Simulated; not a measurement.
Ac22+, 67 electrons, occupied as [Xe] 4f11 6s2 (not the ground configuration).

Method: Dirac Kohn-Sham, LDA (Slater exchange, Perdew-Wang correlation), spin-unpolarised, spherical densities, point nucleus; open shells fill j = l - 1/2 first; computed with a radial shooting solver on a logarithmic mesh with Libxc functionals.

Energy parts (hartree):
total: -25554.7836
kinetic: 30872.0844
electron-nucleus: -64146.5624
Hartree: 8131.7868
exchange-correlation: -412.0923

Orbitals (lengths in bohr, moments of r in powers of bohr; <r^-3> diverges for s and p1/2; r(max) is where P^2 peaks):
| orbital | occ. | eigenvalue (hartree) | <r^2> | <r^-3> | r(max) | <r> | small-component weight |
|---|---|---|---|---|---|---|---|
| 1s1/2 | 2 | -3947.359 | 0.0002871 | - | 0.008608 | 0.01432 | 1.18e-01 |
| 2s1/2 | 2 | -746.2212 | 0.004255 | - | 0.05104 | 0.05944 | 2.76e-02 |
| 2p1/2 | 2 | -719.6240 | 0.002952 | - | 0.03672 | 0.04834 | 2.77e-02 |
| 2p3/2 | 4 | -600.2835 | 0.004122 | 31310 | 0.04528 | 0.05816 | 2.37e-02 |
| 3s1/2 | 2 | -202.6245 | 0.02747 | - | 0.1438 | 0.1545 | 9.44e-03 |
| 3p1/2 | 2 | -190.5840 | 0.02476 | - | 0.1334 | 0.1454 | 9.40e-03 |
| 3p3/2 | 4 | -163.2723 | 0.03090 | 7672 | 0.1504 | 0.1631 | 8.23e-03 |
| 3d3/2 | 4 | -144.0047 | 0.02328 | 1361 | 0.1159 | 0.1409 | 8.12e-03 |
| 3d5/2 | 6 | -138.3656 | 0.02492 | 1067 | 0.1205 | 0.1461 | 7.82e-03 |
| 4s1/2 | 2 | -65.85179 | 0.1257 | - | 0.3189 | 0.3336 | 3.48e-03 |
| 4p1/2 | 2 | -60.48548 | 0.1254 | - | 0.3149 | 0.3319 | 3.38e-03 |
| 4p3/2 | 4 | -53.21760 | 0.1518 | 2069 | 0.3475 | 0.3658 | 2.94e-03 |
| 4d3/2 | 4 | -44.61293 | 0.1502 | 346.1 | 0.3347 | 0.3613 | 2.75e-03 |
| 4d5/2 | 6 | -43.23437 | 0.1584 | 265.4 | 0.3440 | 0.3713 | 2.65e-03 |
| 4f5/2 | 6 | -32.03451 | 0.1470 | 66.02 | 0.2911 | 0.3558 | 2.33e-03 |
| 4f7/2 | 5 | -31.66938 | 0.1507 | 62.22 | 0.2950 | 0.3604 | 2.29e-03 |
| 5s1/2 | 2 | -27.80959 | 0.4829 | - | 0.6426 | 0.6582 | 1.29e-03 |
| 5p1/2 | 2 | -25.59032 | 0.5103 | - | 0.6567 | 0.6755 | 1.22e-03 |
| 5p3/2 | 4 | -23.48327 | 0.5962 | 613.7 | 0.7141 | 0.7306 | 1.09e-03 |
| 6s1/2 | 2 | -15.21790 | 1.435 | - | 1.158 | 1.137 | 6.14e-04 |

The highest occupied level is 6s1/2 at -414.10 eV. The density falls to 0.001 e/bohr^3 at r = 2.09 bohr. Summed over all electrons, <r^2> = 12.04 bohr^2, which gives a Langevin (diamagnetic) susceptibility term of -9.54 x 10^-6 cm^3/mol.

Run time: the calculation behind this took 0.17 s of wall time on one thread (processor not recorded).
